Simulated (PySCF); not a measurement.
## Input and output

[Pb(CCH)3]+ (singlet). PySCF 2.14.0, RKS CAM-B3LYP, Pb def2-SVP with ECP60, C def2-SVP, H def2-SVP; non-relativistic Hamiltonian with scalar-relativistic core potentials where named; density fitting; no spin-orbit coupling. Purpose: singlet excitations, Tamm-Dancoff CAM-B3LYP.

```python
mol = gto.M(atom='''
Pb    -0.00000    -0.00000    -0.76356
C      2.09220     0.00003    -0.76316
C      3.30926     0.00004    -0.76334
H      4.38938     0.00006    -0.76394
C     -1.04613     1.81189    -0.76316
C     -1.65467     2.86588    -0.76334
H     -2.19474     3.80129    -0.76393
C     -1.04608    -1.81191    -0.76316
C     -1.65459    -2.86593    -0.76333
H     -2.19464    -3.80135    -0.76393''',
    basis={'Pb': 'def2-SVP', 'C': 'def2-SVP', 'H': 'def2-SVP'},
    ecp={'Pb': 'def2-SVP'},
    charge=1, spin=0)
mf = dft.RKS(mol, xc='CAMB3LYP')
mf.grids.atom_grid = (50, 194)
mf = mf.density_fit()  # fitting sets: Pb def2-universal-JKFIT, C def2-universal-JKFIT, H def2-universal-JKFIT
mf.conv_tol = 1e-08; mf.max_cycle = 55
mf.kernel(dm0)  # dm0: converged density of the relaxed state
td = mf.TDA(); td.nstates = 8; td.kernel()
```

Run from Python with OMP_NUM_THREADS=2; the lines above give its settings. Where DIIS fails, smearing, a level shift and second-order steps follow.
It took 2 min on 2 threads of Arm Neoverse N1, with other jobs on the host, from an already converged density.

**Question.** Where do the frontier levels lie, over both spins?

**Answer.** HOMO -14.42 eV, LUMO -7.20 eV. 

**Question.** What does the SCF print?

**Answer.** 
```
init E= -422.391957715841
cycle= 1 E= -422.393489126757  delta_E= -0.00153  |g|= 0.0152  |ddm|= 0.206
cycle= 2 E= -422.393576077546  delta_E= -8.7e-05  |g|= 0.00809  |ddm|= 0.0446
cycle= 3 E= -422.393596257904  delta_E= -2.02e-05  |g|= 0.0026  |ddm|= 0.0189
cycle= 4 E= -422.393599037319  delta_E= -2.78e-06  |g|= 0.00103  |ddm|= 0.00572
cycle= 5 E= -422.393599302512  delta_E= -2.65e-07  |g|= 0.000603  |ddm|= 0.00142
cycle= 6 E= -422.393599406033  delta_E= -1.04e-07  |g|= 8.48e-05  |ddm|= 0.00056
cycle= 7 E= -422.393599412252  delta_E= -6.22e-09  |g|= 1.61e-05  |ddm|= 0.000251
Extra cycle  E= -422.393599412351  delta_E= -9.86e-11  |g|= 1.99e-05  |ddm|= 4.22e-05
converged SCF energy = -422.393599412351
```

**Question.** What are the Mulliken charges and spins?

**Answer.** 
```json
{"atom": "Pb1", "charge (e)": "0.894", "spin (e)": "0.000"}
{"atom": "C2", "charge (e)": "0.019", "spin (e)": "0.000"}
{"atom": "C3", "charge (e)": "-0.081", "spin (e)": "0.000"}
{"atom": "H4", "charge (e)": "0.098", "spin (e)": "0.000"}
{"atom": "C5", "charge (e)": "0.019", "spin (e)": "0.000"}
{"atom": "C6", "charge (e)": "-0.082", "spin (e)": "0.000"}
{"atom": "H7", "charge (e)": "0.098", "spin (e)": "0.000"}
{"atom": "C8", "charge (e)": "0.019", "spin (e)": "0.000"}
{"atom": "C9", "charge (e)": "-0.082", "spin (e)": "0.000"}
{"atom": "H10", "charge (e)": "0.098", "spin (e)": "0.000"}
```

**Question.** Which singlet excitations follow (Tamm-Dancoff, 8 states)?

**Answer.** 
```tsv
state	eV	oscillator strength
1	3.99	0.0000
2	4.02	0.0000
3	4.02	0.0000
4	4.57	0.1472
5	4.57	0.1472
6	5.22	0.0000
7	5.43	0.0000
8	5.43	0.0000
```

The geometry was relaxed with B3LYP (Pb def2-SVP with ECP60, C def2-SVP, H def2-SVP).
